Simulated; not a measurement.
All-electron atom: neutral oxygen in [He] 2s2 2p4. All-electron calculation, non-relativistic Kohn-Sham, B86b exchange with PBE correlation, spin-polarised, spherical densities, point nucleus; open shells are filled with parallel spins first. Program: a radial shooting solver on a logarithmic mesh with Libxc functionals.

Normalised radial functions P(r) = r R(r), r in bohr:

| r | 2s up | 2p down |
|---|---|---|
| 0.01822 | 0.1604 | 0.0045 |
| 0.02262 | 0.1920 | 0.0069 |
| 0.02807 | 0.2278 | 0.0103 |
| 0.03484 | 0.2670 | 0.0155 |
| 0.0429 | 0.3070 | 0.0228 |
| 0.05324 | 0.3484 | 0.0337 |
| 0.06607 | 0.3860 | 0.0495 |
| 0.08135 | 0.4135 | 0.0708 |
| 0.101 | 0.4258 | 0.1015 |
| 0.1253 | 0.4125 | 0.1431 |
| 0.1543 | 0.3661 | 0.1957 |
| 0.1915 | 0.2737 | 0.2652 |
| 0.2376 | 0.1306 | 0.3500 |
| 0.2949 | -0.0622 | 0.4481 |
| 0.3631 | -0.2839 | 0.5498 |
| 0.4507 | -0.5278 | 0.6538 |
| 0.5594 | -0.7502 | 0.7441 |
| 0.6887 | -0.9045 | 0.8038 |
| 0.8547 | -0.9682 | 0.8230 |
| 1.061 | -0.9207 | 0.7913 |
| 1.306 | -0.7849 | 0.7161 |
| 1.621 | -0.5893 | 0.6037 |
| 2.012 | -0.3867 | 0.4733 |
| 2.497 | -0.2180 | 0.3426 |
| 3.074 | -0.1063 | 0.2300 |
| 3.815 | -0.0411 | 0.1363 |
| 4.735 | -0.0123 | 0.0705 |

2s up: eigenvalue -25.196 eV, 1 radial node at r = 0.277 bohr, <r> = 1.13 bohr, 90 % of the charge inside 1.81 bohr. 2p down: eigenvalue -7.230 eV, 0 radial nodes, <r> = 1.33 bohr, 90 % of the charge inside 2.37 bohr.

Timing: the calculation behind this took 0.09 s on one thread (processor not recorded).
